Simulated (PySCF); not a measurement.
FGa, charge +1, doublet, geometry from GFN2-xTB (such geometries of metal compounds can be far from the true shape) (a state made from the parent by changing its charge; the spin is typed, not shown lowest); M062X/pcseg-1 in PySCF.

This input is right and runs as meant.

Input for PySCF:
```python
from pyscf import gto, scf, dft

mol = gto.M(
    atom='''
Ga   -0.00000000   -0.00000000   -0.41893312
F     0.00000000    0.00000000    1.44299185
''',
    basis='pcseg-1',
    charge=1,
    spin=1,
    verbose=4,
)

mf = dft.UKS(mol)
mf.xc = 'm062x'
mf.kernel()
```

It converges to -2024.08927 Eh.

Edit:
```diff
-F     0.00000000    0.00000000    1.44299185
+F     0.00000000    0.00000000    0.41893312
 ''',
```

Question: What happens when this is run?

Answer: Atom 2 was placed far too close to atom 1. The run ends without an error, but with the wrong result: -2020.35646 Eh against -2024.08927 Eh for the correct input (3.73 Eh). Signs: nuclear repulsion 176.21 Eh in place of 79.29 Eh; <S^2> 0.75 in place of 0.76.

Edit:
```diff
     atom='''
-Ga   -0.00000000   -0.00000000   -0.41893312
-F     0.00000000    0.00000000    1.44299185
+Ga   -0.00000000   -0.00000000   -0.79166886
+F     0.00000000    0.00000000    2.72685940
 ''',
```

Question: What does the program do after this edit?

Answer: Coordinates in bohr were typed where the program reads ångström. The run ends without an error, but with the wrong result: -2024.04278 Eh against -2024.08927 Eh for the correct input (29.17 kcal/mol). Signs: nuclear repulsion 41.96 Eh in place of 79.29 Eh; <S^2> 0.75 in place of 0.76.

Edit:
```diff
 mf = dft.UKS(mol)
-mf.xc = 'm062x'
+mf.xc = 'm62x'
 mf.kernel()
```

Question: What does the program do after this edit?

Answer: The functional is misspelt as m62x. The program stops before any SCF cycle: `KeyError: "LibXCFunctional: name 'M62X' not found."`.
